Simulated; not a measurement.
A set of 12 reactions (group exchange), with CCSD(T)/CBS values in kJ/mol:

| reaction | ΔE |
| --- | --- |
| `C=N[SiH](C)[SiH3]` + `CNCN` → `CNC(N)[SiH3]` + `C=N[SiH2]C` | 18.4 |
| `F[SiH2]N[SiH2][SiH3]` + `CC(C)=O` → `C[SiH2]N[SiH2]F` + `CC(=O)[SiH3]` | 0.7 |
| `C[CH2][AlH][SH]` + `CCF` → `CCCCF` + `[AlH2][SH]` | 29.8 |
| `[OH][Ge]([Cl])([Cl])[Cl]` + `C=CC(=C)I` → `[Cl][Ge]([Cl])([Cl])[I]` + `C=CC(=C)O` | -23.5 |
| `N[SiH2]N` + `FC[SiH3]` → `N[SiH2]C(F)[SiH3]` + NH₃ | 66.7 |
| `O[SiH](O)CCl` + `[SiH3]Cl` → `O[SiH](O)C[SiH2]Cl` + HCl | -98.5 |
| `B[SiH2][CH]1[NH][AlH]1` + `O[BH][AlH2]` → `B[SiH2][B](O)[AlH2]` + `[CH2]1[NH][AlH]1` | 22.3 |
| `F[Si](F)(F)[SeH]` + `O[SiH](O)F` → `O[Si](O)(F)[SeH]` + `F[SiH](F)F` | -5.2 |
| `CB(O)C=O` + `O[SiH2][SiH3]` → `CB(O)[SiH2][SiH3]` + `O=CO` | 67.5 |
| `F[CH2][GaH][F]` + `ClCI` → `[F][GaH][I]` + `FCCCl` | -188.8 |
| `N[Si@H](F)S[Si@@H](N)Cl` + `CF` → `N[SiH](F)F` + `CS[SiH](N)Cl` | -131.4 |
| `CO[SiH](F)[SiH3]` + `BB(C)Cl` → `CB(Cl)B[SiH3]` + `CO[SiH2]F` | -5.1 |

Gas-phase electronic energies from the program, PBE0-D4/def2-TZVP geometries. CCSD(T)/CBS adds triple-zeta CCSD(T) − MP2 to the extrapolated MP2 energy (def2 sets, frozen cores). This one scheme is used for every species. DFT in def2-TZVPP. B3LYP here is the variant with VWN-RPA as its local correlation; programs differ in this. Elements past krypton have def2 core potentials. For Ga, Ge, I, Se outer-core shells are correlated without core-valence functions, which leaves a few kJ/mol of doubt a bond. Scalar relativity is left out up to krypton. Each species was taken in one conformer, which may not be the lowest.

(1) Give the mean, mean absolute and largest difference (level minus CCSD(T)/CBS, kJ/mol) for: PBE-D4, r2SCAN-D4, PBE0-D4, ωB97X-V, B2PLYP, PBE, r2SCAN, PBE0, B3LYP, HF/def2-TZVPP, MP2/def2-TZVPP, SCS-MP2/def2-TZVPP, CCSD/def2-TZVPP, HF/CBS(def2). (Estimate.)

The largest T1 diagnostic in the set is 0.020, for `B[SiH2][B](O)[AlH2]` (customary mark 0.02).

CCSD(T)/CBS is a level of theory with its own doubt, and the functionals carry their triple-zeta basis error, so these figures describe this set and don't rank the functionals.

## Answers

(1) Computed: 
```tsv
level	mean	mean absolute	largest
PBE-D4	-3.3	12.6	-34.2
r2SCAN-D4	-3.9	7.6	-25.4
PBE0-D4	-3.1	9.8	-26.2
ωB97X-V	-0.4	4.9	-11.7
B2PLYP	0.3	2.7	7.6
PBE	-2.5	12.2	-34.2
r2SCAN	-3.6	7.3	-25.4
PBE0	-2.3	9.3	-23.7
B3LYP	0.7	5.4	-16.1
HF/def2-TZVPP	2.3	13.4	-36.1
MP2/def2-TZVPP	-0.5	4.2	9.9
SCS-MP2/def2-TZVPP	1.5	4.6	15.8
CCSD/def2-TZVPP	0.3	2.4	-8.1
HF/CBS(def2)	2.5	13.8	-35.1
```

Wall-clock times of runs on species here (2 to 15 atoms): PBE-D4/def2-TZVPP single point (48 runs), 0.25 to 11 s each on 2 to 4 threads, plus one NVIDIA H100 GPU for 2 of the runs; r2SCAN-D4/def2-TZVPP single point (48 runs), 0.6 to 14 s each on 2 to 4 threads, plus one NVIDIA H100 GPU for 2 of the runs; PBE0-D4/def2-TZVP relaxation (48 runs), 0.65 s to 2.6 min each on 2 to 4 threads, plus one NVIDIA H100 GPU for 3 of the runs; CCSD(T)/def2-TZVPP single point (48 runs), 0.25 s to 22 min each on 2 to 4 threads, plus one NVIDIA H100 GPU for 8 of the runs. They ran on various AMD EPYC, Arm Neoverse and Intel Xeon processors (where recorded). Some hosts and some GPUs were shared, and the program was a development build.
